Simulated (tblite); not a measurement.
Record of a relaxation.

Species: C3H8GeOSi.
SMILES with atom numbers: `[SiH3:1][O:2][C:3]1=[CH:4][GeH2:5][CH2:6]1` (hydrogens: H7, H8, H9 on Si1; H10 on C4; H11, H12 on Ge5; H13, H14 on C6)

Computed with GFN2-xTB (tblite), gas phase: L-BFGS steps from a force-field or distance-geometry start until the largest atomic force falls under 0.01 eV/Å. 7 of its 120 geometries are shown.

Step 0: E = -494.6626 eV, largest atomic force 5.216 eV/Å
```
atom  x, y, z in Å  |  force x, y, z in eV/Å
Si1     2.598    0.086    0.367   -1.475  -0.426   0.322
O2      1.245   -0.851    0.930   -0.357   1.876  -1.429
C3     -0.069   -0.384    0.671    2.780  -1.643   0.151
C4     -0.706    0.624    1.172    0.124   3.901   3.460
Ge5    -2.300    0.410    0.216   -2.422   1.469  -0.208
C6     -1.059   -0.913   -0.267    0.639  -4.025  -3.073
H7      3.507   -0.801   -0.328   -0.054  -0.333   0.011
H8      2.098    1.101   -0.602    0.024  -0.312   0.308
H9      3.298    0.789    1.445   -0.252  -0.164   0.097
H10    -0.410    1.352    1.946    0.364  -0.513  -0.361
H11    -3.554   -0.014    1.015    0.373   0.223  -0.453
H12    -2.571    1.462   -0.894   -0.091  -0.449   0.527
H13    -0.704   -0.883   -1.344   -0.184  -0.280   0.910
H14    -1.375   -1.977   -0.069    0.531   0.675  -0.260
```

Step 20: E = -495.5927 eV, largest atomic force 0.133 eV/Å
```
atom  x, y, z in Å  |  force x, y, z in eV/Å
Si1     2.562    0.118    0.325    0.120   0.053  -0.024
O2      1.212   -0.707    0.700    0.003   0.054  -0.034
C3     -0.064   -0.310    0.632    0.017  -0.043   0.014
C4     -0.689    0.695    1.260   -0.043   0.060   0.058
Ge5    -2.326    0.408    0.253    0.022   0.040   0.089
C6     -1.022   -0.991   -0.307   -0.072  -0.025  -0.057
H7      3.377   -0.937   -0.265    0.020   0.033   0.055
H8      2.230    1.179   -0.634    0.037  -0.048   0.022
H9      3.128    0.727    1.530    0.000  -0.039  -0.005
H10    -0.256    1.359    1.991   -0.010  -0.038  -0.064
H11    -3.615    0.016    0.919   -0.062  -0.050   0.065
H12    -2.654    1.440   -0.786   -0.020   0.056  -0.077
H13    -0.661   -0.973   -1.336   -0.019  -0.070   0.002
H14    -1.222   -2.024   -0.025    0.006   0.017  -0.044
```

Step 40: E = -495.6344 eV, largest atomic force 0.131 eV/Å
```
atom  x, y, z in Å  |  force x, y, z in eV/Å
Si1     2.655    0.139    0.357    0.068   0.046   0.008
O2      1.217   -0.615    0.399    0.015   0.009   0.039
C3     -0.065   -0.253    0.469   -0.023  -0.069   0.034
C4     -0.675    0.702    1.190   -0.007   0.034  -0.039
Ge5    -2.386    0.389    0.328   -0.089  -0.060  -0.035
C6     -1.100   -0.989   -0.343   -0.125  -0.001  -0.039
H7      3.506   -0.974   -0.042   -0.039   0.008  -0.003
H8      2.604    1.225   -0.624   -0.004  -0.019   0.004
H9      3.051    0.694    1.652   -0.079  -0.012   0.023
H10    -0.226    1.371    1.902    0.102   0.022  -0.034
H11    -3.644   -0.040    1.056    0.093  -0.011   0.049
H12    -2.821    1.405   -0.699    0.036  -0.001   0.010
H13    -0.867   -1.049   -1.405    0.041   0.048  -0.023
H14    -1.249   -2.006    0.019    0.012   0.006   0.006
```

Step 60: E = -495.6880 eV, largest atomic force 0.031 eV/Å
```
atom  x, y, z in Å  |  force x, y, z in eV/Å
Si1     2.636    0.124    0.465   -0.006   0.004   0.001
O2      1.227   -0.624    0.133    0.001   0.008   0.013
C3     -0.045   -0.241    0.265   -0.006   0.007  -0.009
C4     -0.564    0.787    0.956    0.008   0.003  -0.028
Ge5    -2.373    0.371    0.404   -0.010  -0.016  -0.025
C6     -1.161   -0.991   -0.420    0.007   0.005   0.011
H7      3.545   -0.993    0.268    0.006   0.001  -0.017
H8      2.824    1.229   -0.478    0.001  -0.016   0.019
H9      2.666    0.649    1.832    0.009  -0.016   0.001
H10    -0.008    1.498    1.540    0.009   0.023   0.004
H11    -3.376   -0.093    1.431   -0.016  -0.015  -0.003
H12    -3.079    1.304   -0.549   -0.006   0.010   0.013
H13    -1.050   -0.996   -1.504   -0.017  -0.006   0.017
H14    -1.244   -2.024   -0.085    0.020   0.008   0.002
```

Step 79: E = -495.6936 eV, largest atomic force 0.031 eV/Å
```
atom  x, y, z in Å  |  force x, y, z in eV/Å
Si1     2.647    0.104    0.498   -0.009  -0.003  -0.022
O2      1.225   -0.587    0.101   -0.005  -0.006   0.010
C3     -0.045   -0.199    0.223   -0.009  -0.005  -0.007
C4     -0.566    0.854    0.873   -0.012  -0.021   0.016
Ge5    -2.383    0.367    0.403   -0.004  -0.013  -0.011
C6     -1.161   -0.987   -0.418    0.008   0.001   0.000
H7      3.523   -1.025    0.231    0.021   0.004  -0.006
H8      2.872    1.255   -0.378    0.015   0.011   0.025
H9      2.677    0.534    1.897   -0.011  -0.009  -0.013
H10    -0.012    1.594    1.425    0.006   0.004  -0.007
H11    -3.315   -0.143    1.474   -0.001   0.026   0.005
H12    -3.176    1.265   -0.514   -0.001  -0.011  -0.011
H13    -1.073   -1.021   -1.504   -0.011   0.007   0.026
H14    -1.214   -2.013   -0.054    0.013   0.015  -0.004
```

Step 99: E = -495.6972 eV, largest atomic force 0.024 eV/Å
```
atom  x, y, z in Å  |  force x, y, z in eV/Å
Si1     2.652    0.091    0.512   -0.012  -0.001  -0.016
O2      1.227   -0.553    0.059   -0.007  -0.011  -0.012
C3     -0.044   -0.173    0.194   -0.005  -0.004   0.002
C4     -0.568    0.890    0.825    0.000   0.002  -0.008
Ge5    -2.387    0.360    0.407   -0.001  -0.001   0.007
C6     -1.161   -0.995   -0.401   -0.003  -0.002   0.004
H7      3.524   -1.017    0.153    0.008   0.013  -0.005
H8      2.903    1.313   -0.253    0.003   0.001   0.024
H9      2.662    0.389    1.945    0.003   0.009   0.002
H10    -0.016    1.658    1.340    0.008  -0.009  -0.004
H11    -3.290   -0.095    1.527    0.005  -0.007  -0.006
H12    -3.217    1.189   -0.542   -0.001   0.023  -0.004
H13    -1.108   -1.042   -1.488    0.014  -0.008   0.009
H14    -1.177   -2.015   -0.021   -0.011  -0.005   0.008
```

Step 119: E = -495.7015 eV, largest atomic force 0.009 eV/Å
```
atom  x, y, z in Å  |  force x, y, z in eV/Å
Si1     2.640    0.096    0.519   -0.007   0.001  -0.006
O2      1.230   -0.572    0.047    0.002   0.002   0.001
C3     -0.041   -0.193    0.191    0.000   0.001   0.002
C4     -0.552    0.893    0.793    0.001  -0.001  -0.004
Ge5    -2.377    0.380    0.382   -0.007  -0.001   0.006
C6     -1.169   -1.027   -0.364    0.005   0.003   0.000
H7      3.554   -0.899   -0.018    0.004  -0.004  -0.001
H8      2.803    1.422   -0.078   -0.001  -0.001   0.000
H9      2.690    0.210    1.977   -0.003   0.000   0.004
H10     0.013    1.670    1.278    0.001   0.000   0.003
H11    -3.303   -0.022    1.503    0.005   0.001  -0.002
H12    -3.173    1.203   -0.600    0.001   0.001  -0.002
H13    -1.111   -1.137   -1.446    0.001  -0.001  -0.004
H14    -1.204   -2.024    0.073    0.000  -0.001   0.004
```

Problem. Summarise the path.

Solution. The energy falls by 100.24 kJ/mol from step 0 to step 119; nine tenths of that is first reached at step 23. It never rises by more than 0.2 meV. The largest force goes from 5.216 to 0.009 eV/Å. Among the bonds Ge5–C6 changes most, from 1.877 to 1.999 Å; the atoms move by 0.613 Å rms after alignment.

Problem. Follow the three bonds and two angles with the largest change from start to end.

Solution. 
```csv
step,E above end (kJ/mol),largest force (eV/Å),Ge5–C6 (Å),Si1–O2 (Å),O2–C3 (Å),Si1–O2–C3 (°),Ge5–C4–H10 (°)
0,100.24,5.216,1.877,1.740,1.419,118.9,131.5
5,22.83,0.500,1.999,1.621,1.348,128.7,137.3
10,13.51,0.214,1.989,1.635,1.347,127.8,142.2
16,11.32,0.122,1.999,1.630,1.341,128.3,142.0
21,10.27,0.165,1.994,1.625,1.337,129.7,141.0
26,9.27,0.136,1.998,1.627,1.338,132.8,140.6
31,8.02,0.136,1.997,1.623,1.335,136.0,141.7
36,7.24,0.145,1.993,1.624,1.335,137.5,140.3
41,6.26,0.130,2.001,1.628,1.335,136.3,140.2
47,3.82,0.240,1.998,1.628,1.336,136.3,141.3
52,2.01,0.157,2.004,1.628,1.336,132.7,142.7
57,1.42,0.071,1.998,1.629,1.334,132.4,141.1
62,1.26,0.037,1.999,1.631,1.336,132.2,141.1
67,1.15,0.026,2.000,1.629,1.335,132.4,141.3
72,1.05,0.040,1.999,1.630,1.335,132.4,141.3
78,0.78,0.036,2.000,1.629,1.334,133.0,141.1
83,0.68,0.031,1.998,1.629,1.334,133.6,141.3
88,0.60,0.047,2.001,1.628,1.334,133.8,141.4
93,0.49,0.028,1.999,1.628,1.334,134.2,141.1
98,0.42,0.027,1.999,1.628,1.334,133.9,141.1
103,0.30,0.063,1.996,1.628,1.334,133.6,141.3
109,0.08,0.070,1.999,1.630,1.334,132.8,141.4
114,0.02,0.023,1.999,1.629,1.334,132.6,141.5
119,0.00,0.009,1.999,1.630,1.334,132.5,141.3
```

The cost below is that of the whole relaxation. Hardware: Arm Neoverse N1, one thread, no GPU, shared host with 64 logical CPUs at a one-minute load of 61. Cost: 1.2 s wall.
